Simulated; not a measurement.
One change: `C[SiH](N)[TeH]` becomes `B[SiH2][SiH](C)N`.

PBE0-D4/def2-TZVP geometries, multiplicity 1. Each molecule was computed in one conformer, which needn't be the lowest.

Elements past krypton have def2 core potentials.

| property | `C[SiH](N)[TeH]` |
| --- | --- |
| HOMO energy (B3LYP/def2-TZVPP) / eV | -6.03 |
| size of the dipole moment (ωB97M-V/def2-TZVPP) / D | 2.23 |
| HOMO–LUMO gap (PBE0/def2-TZVPP) / eV | 5.90 |
| HOMO energy (ωB97M-V/def2-TZVPP) / eV | -8.32 |
| LUMO energy (PBE/def2-TZVPP) / eV | -1.16 |
| LUMO energy (ωB97M-V/def2-TZVPP) / eV | 1.43 |

Task: What does the change do to each property? (An estimate is asked.)

Result: Computed: 
```
                                          property  `B[SiH2][SiH](C)N`  shift
               HOMO energy (B3LYP/def2-TZVPP) / eV               -6.58  -0.55
size of the dipole moment (ωB97M-V/def2-TZVPP) / D                1.03  -1.20
              HOMO–LUMO gap (PBE0/def2-TZVPP) / eV                4.53  -1.37
             HOMO energy (ωB97M-V/def2-TZVPP) / eV               -8.81  -0.49
                 LUMO energy (PBE/def2-TZVPP) / eV               -3.12  -1.96
             LUMO energy (ωB97M-V/def2-TZVPP) / eV               -0.37  -1.80
```

With PBE0 the HOMO falls by 0.52 eV and the LUMO falls by 1.89 eV, so the gap narrows by about 1.37 eV. PBE moves the HOMO by -0.45 eV and ωB97M-V by -0.49 eV. Dipoles are sizes alone; their direction can turn.

B3LYP here is the variant with VWN-RPA as its local correlation; programs differ in this.

Spin–orbit coupling is left out; it splits and shifts lone-pair levels of the heavy atoms by tenths of an eV.

Positive LUMOs are unbound, so they and the gaps depend on the basis.

Wall times of runs on species here (11 to 15 atoms): PBE0-D4/def2-TZVPP single point (2 runs), 1.6 to 2.5 s each; wB97M-V/def2-TZVPP single point (2 runs), 5.5 to 10 s each; PBE0-D4/def2-TZVP relaxation (2 runs), 22 to 36 s each. They ran on 4 threads of AMD EPYC 9R45 or Arm Neoverse V2. The hosts were shared with other jobs. The program was a development build.
